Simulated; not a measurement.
Reaction (hydrogenolysis of the Si–Cl bond): `B[SiH](C)Cl` + H₂ → `B[SiH2]C` + HCl

Gas-phase electronic energies from the program, PBE0-D4/def2-TZVP geometries. CCSD(T)/CBS is the MP2 limit (def2-TZVPP, def2-QZVPP) plus CCSD(T) − MP2 in def2-TZVPP, frozen cores. This one scheme is used for every species. DFT in def2-TZVPP.

| level | ΔE (kJ/mol) |
| --- | --- |
| BLYP-D4 | 85.1 |
| ωB97X-V | 80.6 |
| HF/def2-SVP | 61.2 |
| CCSD/def2-SVP | 61.8 |

**Question.** What does CCSD(T)/CBS give? (An estimate is asked.)

**Answer.** Computed: +82.9 kJ/mol. The listed levels differ from it by 2.2, -2.3, -21.7, -21.1 kJ/mol.

Largest T1 diagnostic among the species: 0.011.

Leaving LDA and LC-ωPBE aside and taking each functional with its dispersion term where it has one, the values, not all of them listed here, spread over 9.2 kJ/mol, from CAM-B3LYP-D4 to r2SCAN-D4. In def2-TZVPP, CCSD(T) changes the Hartree–Fock value by +8.2 kJ/mol (the triples alone add +3.8 kJ/mol) and MP2 changes it by +19.7 kJ/mol. At CCSD(T), def2-SVP lies −18.8 kJ/mol from the extrapolated value and def2-TZVPP −6.3 kJ/mol.

CCSD(T)/CBS has its own doubt, a few kJ/mol and more with outer-core shells, so smaller differences from it don't rank the levels.

Wall times of runs on species here (2 to 10 atoms): CCSD(T)/def2-QZVPP single point (2 runs), 0.15 to 0.95 s each; PBE0-D4/def2-TZVP vibrational analysis (4 runs), 0.15 s to 2.7 min each. They ran on 2 threads of Arm Neoverse V2 (where recorded). Some hosts were shared, and the program was a development build.
